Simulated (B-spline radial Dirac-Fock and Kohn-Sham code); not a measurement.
**Ac⁵²⁺: scattering cross sections and density moments**

System: Ac⁵²⁺, [Kr] 4d1.

These are calculated numbers from a radial finite-basis atomic code; the model is configuration-average Dirac-Fock orbitals.

* Sum of ⟨r⟩: 5.966 bohr
* Sum of ⟨r²⟩: 1.505 bohr²
* Sum of ⟨1/r⟩: 639.72 per bohr
* Langevin diamagnetic susceptibility: -1.19 × 10⁻⁶ cm³/mol
* Lamb shielding (α²/3)Σ⟨1/r⟩: 11360 ppm

Coherent scattering is the Thomson cross section weighted by f₀², without anomalous dispersion; incoherent scattering is Klein-Nishina weighted by S. The Lamb formula is the non-relativistic shielding expression. Electron correlation is left out. A dash stands where the photon energy is too low for the impulse approximation behind that column.

```
hν (keV)  coherent (b)  incoherent (b)  incoherent per electron (b)
       1         908.9               –                            –
       2         903.7               –                            –
       5         868.3               –                            –
 17.4793         574.9           4.001                        0.108
      30         355.2           6.965                        0.188
      50         191.0           9.752                        0.264
     100         68.58           12.40                        0.335
     200         21.46           12.55                        0.339
```
